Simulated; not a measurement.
These are the eigenvalues of the occupied orbitals of an atom or ion with whole-number occupations (hartree). All-electron calculation, scalar-relativistic Kohn-Sham, TASK exchange with Perdew-Wang LDA correlation, spin-polarised, spherical densities, finite nucleus; meta-GGA in the generalised Kohn-Sham scheme; Fermi nuclear charge, rms radius of each element as measured or else 0.836 A^(1/3) + 0.57 fm. Program: a radial shooting solver on a logarithmic mesh with Libxc functionals.

| orbital | eigenvalue |
|---|---|
| 1s up | -7069.840 |
| 1s down | -7069.839 |
| 2s down | -1441.203 |
| 2s up | -1441.203 |
| 2p down | -1082.945 |
| 2p up | -1082.945 |
| 3s up | -386.9935 |
| 3s down | -386.9934 |
| 3p up | -291.2691 |
| 3p down | -291.2690 |
| 3d down | -232.9596 |
| 3d up | -232.9595 |
| 4s up | -110.8468 |
| 4s down | -110.8466 |
| 4p up | -79.79067 |
| 4p down | -79.79043 |
| 4d up | -57.53500 |
| 4d down | -57.53480 |
| 4f up | -36.84625 |
| 4f down | -36.84609 |
| 5s up | -28.86491 |
| 5s down | -28.86455 |
| 5p up | -18.52474 |
| 5p down | -18.52439 |
| 5d up | -10.38767 |
| 5d down | -10.38708 |
| 6s up | -5.34590 |
| 6s down | -5.34551 |
| 5f up | -2.90665 |
| 5f down | -2.90622 |
| 6p down | -2.54238 |
| 6p up | -2.53882 |
| 6d up | -0.48417 |
| 6d down | -0.47396 |
| 7p up | -0.13211 |

Which element is it, and in what charge state? The configuration may be excited. Open shells, if any, are filled with parallel spins first.

Answer. Z = 112, copernicium, charge 0: Cn in [Rn] 5f14 6d10 7p2. The list shows which subshells hold electrons but not how many an open one holds; the 1s level, -7069.8 hartree, gives Z - s = 118.9 by -(Z - s)^2/2, which with screening and relativity narrows Z to a few neighbours, and the depths of the outer levels then fix element, charge and occupations together.

Time and hardware: the calculation behind this needed 0.5 s (wall time) on one thread (processor not recorded).
